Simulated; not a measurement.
The sulfur ion S+, configuration [Ne] 3s2 3p3.

Method: Dirac Kohn-Sham, PBE, spin-unpolarised, spherical densities, finite nucleus; open shells fill j = l - 1/2 first; Fermi nuclear charge, rms radius 3.2611 fm; computed with a radial shooting solver on a logarithmic mesh with Libxc functionals.

Energy parts (eV):
part                      energy
total                 -10846.939
kinetic                10895.747
electron-nucleus      -25708.023
Hartree                 4649.765
exchange-correlation    -684.427

Orbitals (lengths in bohr, moments of r in powers of bohr; r(max) is where P^2 peaks):
\begin{tabular}{lrrrrr}
orbital & occ. & eigenvalue (eV) & r(max) & <r^2> & <1/r> \\ \hline
1s1/2 & 2 & -2417.637 & 0.06329 & 0.01263 & 15.66 \\
2s1/2 & 2 & -223.3856 & 0.3882 & 0.2728 & 3.069 \\
2p1/2 & 2 & -169.0499 & 0.3246 & 0.2430 & 2.974 \\
2p3/2 & 4 & -167.7861 & 0.3263 & 0.2453 & 2.954 \\
3s1/2 & 2 & -27.6102 & 1.393 & 3.094 & 0.8401 \\
3p1/2 & 2 & -16.8450 & 1.547 & 4.216 & 0.7155 \\
3p3/2 & 1 & -16.7461 & 1.552 & 4.247 & 0.7123 \\
\end{tabular}

The highest occupied level is 3p3/2 at -16.746 eV. For comparison, the ionisation energy in NIST's Atomic Spectra Database is 23.338 eV (measured). In exact Kohn-Sham theory the highest level is minus the ionisation energy, but local and semilocal functionals leave it too shallow, through self-interaction and a potential that decays too fast; potentials with the right tail come closer. The density falls to 0.001 e/bohr^3 at r = 3.71 bohr. The electron density at the nucleus is 2949 e/bohr^3. Summed over all electrons, <r^2> = 20.91 bohr^2, which gives a Langevin (diamagnetic) susceptibility term of -16.6 x 10^-6 cm^3/mol.

Beside tabulated values, note that spin-unpolarised runs miss the spin-polarisation part of the exchange energy of open shells.

Cost: the run behind this took 0.07 s of wall time on one thread (processor not recorded).
